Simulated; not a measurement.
# Molecular dynamics of PH9C16

Input:

```yaml
crystal:
  lattice:
    - [5.048742, 0.0, 0.0]
    - [2.524371, 4.372339, 0.0]
    - [0.0, 0.0, 17.776426]
  atoms:
    - { symbol: H, position: [0.1666667, 0.1666667, 0.0562543] }
    - { symbol: H, position: [0.6666667, 0.1666667, 0.0562543] }
    - { symbol: H, position: [0.1666667, 0.6666667, 0.0562543] }
    - { symbol: H, position: [0.6666667, 0.6666667, 0.0562543] }
    - { symbol: C, position: [0.1666667, 0.1666667, 0.118134] }
    - { symbol: C, position: [0.6666667, 0.1666667, 0.118134] }
    - { symbol: C, position: [0.1666667, 0.6666667, 0.118134] }
    - { symbol: C, position: [0.6666667, 0.6666667, 0.118134] }
    - { symbol: C, position: [-0.1666667, 0.3333333, 0.147121] }
    - { symbol: C, position: [0.3333333, 0.3333333, 0.147121] }
    - { symbol: C, position: [-0.1666667, 0.8333333, 0.147121] }
    - { symbol: C, position: [0.3333333, 0.8333333, 0.147121] }
    - { symbol: C, position: [-0.1666667, 0.3333333, 0.234082] }
    - { symbol: C, position: [0.3333333, 0.3333333, 0.234082] }
    - { symbol: C, position: [-0.1666667, 0.8333333, 0.234082] }
    - { symbol: C, position: [0.3333333, 0.8333333, 0.234082] }
    - { symbol: C, position: [0.0, 0.0, 0.2630689] }
    - { symbol: C, position: [0.5, 0.0, 0.2630689] }
    - { symbol: C, position: [0.0, 0.5, 0.2630689] }
    - { symbol: C, position: [0.5, 0.5, 0.2630689] }
    - { symbol: H, position: [0.0, 0.5, 0.3249487] }
    - { symbol: H, position: [0.5, 0.5, 0.3249487] }
    - { symbol: P, position: [0.6592328, 0.6448212, 0.474914] }
    - { symbol: H, position: [0.6288932, 0.9400192, 0.4868961] }
    - { symbol: H, position: [0.3943826, 0.6144782, 0.4868961] }
    - { symbol: H, position: [0.9544226, 0.3799663, 0.4868961] }
basis:
  ecutwfc: 420.0
kpoints:
  mp_grid: { grid: [2, 2, 1] }
hamiltonian:
  xc: pbe
  pseudopotentials: { kind: paw, paw: { folder: soft_1 } }
scf:
  occupations: { method: fermi_dirac, width: 0.05 }
  lower_state_search: "off"
md:
  timestep: 0.5
  n_steps: 320
  ensemble: nve
  initial_velocities: zero
  seed: 821152
  initial_site_velocities:
    - { site: 22, velocity: [0.0, 0.0, -0.029179] }
    - { site: 23, velocity: [0.0, 0.0, -0.029179] }
    - { site: 24, velocity: [0.0, 0.0, -0.029179] }
    - { site: 25, velocity: [0.0, 0.0, -0.029179] }
  constraints: [{ sites: [0, 1, 2, 3, 4, 5, 6, 7, 8, 9, 10, 11] }]
```

Launched with:

```bash
$ dft run input.yaml --threads 1 --pin off --max-ram 3072MiB --backend cpu --events-out ev --progress --plain --runs-dir out
```

It starts from an unrelaxed structure (largest force component 3.94 eV/Å).

Output, in part (step lines):

```
md step     0: t =     0.00 fs  T =   828.9 K  F+E_penalty+E_count = -4906.77337565 eV  E_kin = 1.500030 eV  conserved = -4905.27334600 eV  (23 SCF iters)
md step     1: t =     0.50 fs  T =   834.3 K  F+E_penalty+E_count = -4906.78315019 eV  E_kin = 1.509766 eV  conserved = -4905.27338435 eV  (11 SCF iters)
md step     2: t =     1.00 fs  T =   850.9 K  F+E_penalty+E_count = -4906.81338475 eV  E_kin = 1.539895 eV  conserved = -4905.27349019 eV  (11 SCF iters)
md step     3: t =     1.50 fs  T =   877.9 K  F+E_penalty+E_count = -4906.86239609 eV  E_kin = 1.588745 eV  conserved = -4905.27365153 eV  (11 SCF iters)
md step     4: t =     2.00 fs  T =   913.9 K  F+E_penalty+E_count = -4906.92762258 eV  E_kin = 1.653774 eV  conserved = -4905.27384874 eV  (11 SCF iters)
md step     5: t =     2.50 fs  T =   957.0 K  F+E_penalty+E_count = -4907.00593917 eV  E_kin = 1.731883 eV  conserved = -4905.27405618 eV  (3 SCF iters)
md step     6: t =     3.00 fs  T =  1005.6 K  F+E_penalty+E_count = -4907.09406989 eV  E_kin = 1.819825 eV  conserved = -4905.27424471 eV  (4 SCF iters)
md step     7: t =     3.50 fs  T =  1058.0 K  F+E_penalty+E_count = -4907.18904789 eV  E_kin = 1.914662 eV  conserved = -4905.27438637 eV  (3 SCF iters)
[... lines left out ...]
md step   320: t =   160.00 fs  T =   997.8 K  F+E_penalty+E_count = -4907.08129453 eV  E_kin = 1.805668 eV  conserved = -4905.27562639 eV  (10 SCF iters)
```

The steps, from the saved trajectory:

```
time (fs)  T (K)  potential energy less start (eV)  conserved less start (meV/atom)
      0.0    829                             0.000                             0.00
      5.0   1229                            -0.725                            -0.04
     10.0   1800                            -1.760                            -0.13
     15.0   1449                            -1.123                            -0.06
     20.0    991                            -0.295                            -0.05
     25.0   1251                            -0.767                            -0.12
     30.0   1348                            -0.942                            -0.06
     35.0   1275                            -0.809                            -0.10
     40.0    948                            -0.216                            -0.06
     45.0    667                             0.293                            -0.02
     50.0    889                            -0.111                            -0.06
     55.0   1217                            -0.705                            -0.11
     60.0    848                            -0.036                            -0.03
     65.0    863                            -0.064                            -0.06
     70.0   1025                            -0.358                            -0.12
     75.0    510                             0.576                            -0.01
     80.0    660                             0.303                            -0.10
     85.0   1197                            -0.669                            -0.15
     90.0   1050                            -0.401                            -0.06
     95.0    849                            -0.039                            -0.11
    100.0   1026                            -0.358                            -0.08
    105.0   1354                            -0.952                            -0.06
    110.0   1390                            -1.018                            -0.11
    115.0   1061                            -0.420                             0.00
    120.0   1105                            -0.502                            -0.05
    125.0   1295                            -0.845                            -0.06
    130.0   1677                            -1.538                            -0.11
    135.0   1429                            -1.088                            -0.08
    140.0   1041                            -0.386                            -0.05
    145.0   1263                            -0.787                            -0.08
    150.0   1363                            -0.967                            -0.02
    155.0   1375                            -0.993                            -0.16
    160.0    998                            -0.308                            -0.09
```

All steps were run. The conserved energy stayed within 0.19 meV per atom of its start (net change -0.088 meV per atom), so the integration is sound. A run of 0.16 ps of so small a system gives no equilibrium averages. Limits of this set-up: coarse k mesh, thin slab, slab without dipole correction, no dispersion correction for a molecule that may bind weakly.

Mean squared displacements from the first frame to the last: H 3.47 Å², C 0.01 Å², P 5.87 Å².

Last frame:

```xyz
26
Lattice="5.0487 0.0000 0.0000 2.5244 4.3723 0.0000 0.0000 0.0000 17.7764" Properties=species:S:1:pos:R:3
H 1.262 0.729 1.000
H 3.787 0.729 1.000
H 2.524 2.915 1.000
H 5.049 2.915 1.000
C 1.262 0.729 2.100
C 3.787 0.729 2.100
C 2.524 2.915 2.100
C 5.049 2.915 2.100
C 0.000 1.457 2.615
C 2.524 1.457 2.615
C 1.262 3.644 2.615
C 3.787 3.644 2.615
C 0.007 1.526 4.034
C 2.527 1.546 4.132
C 1.286 3.689 4.281
C 3.803 3.677 4.186
C 0.030 0.072 4.467
C 2.526 0.029 4.492
C 1.254 2.193 4.705
C 3.820 2.224 4.677
H 1.190 2.124 5.786
H 3.847 2.185 5.768
P 5.197 4.913 7.248
H 6.457 5.089 6.721
H 4.214 5.799 6.851
H 5.589 5.159 8.757
```

Run time: 21 min on 1 thread of Arm Neoverse V2 (shared host), peak memory 0.69 GiB.
